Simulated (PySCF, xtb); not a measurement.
C4H7BFN, SMILES CCC1=NCB1F. One conformer was computed; it need not be the lowest.

Harmonic wavenumbers (cm⁻¹) from GFN2-xTB run with xtb at its own minimum, in rising order: 31, 156, 168, 201, 234, 360, 412, 562, 626, 716, 821, 829, 884, 1001, 1046, 1055, 1084, 1102, 1142, 1212, 1226, 1301, 1370, 1409, 1447, 1457, 1495, 1501, 1623, 2946, 2986, 2993, 3017, 3039, 3041, 3046.

Problem. What does r2SCAN-D4/def2-SVP in PySCF give at its own minimum? (An estimate is asked for; the answer gives what the named calculation found.)

Solution. 41, 143, 167, 183, 264, 393, 435, 591, 628, 686, 795, 843, 859, 964, 1021, 1061, 1066, 1121, 1169, 1237, 1285, 1328, 1384, 1423, 1441, 1460, 1469, 1479, 1623, 3027, 3039, 3075, 3093, 3136, 3143, 3148. Paired by order, the mean absolute difference is 33 cm⁻¹ and the zero-point energies are 68.0 and 68.9 kcal/mol.
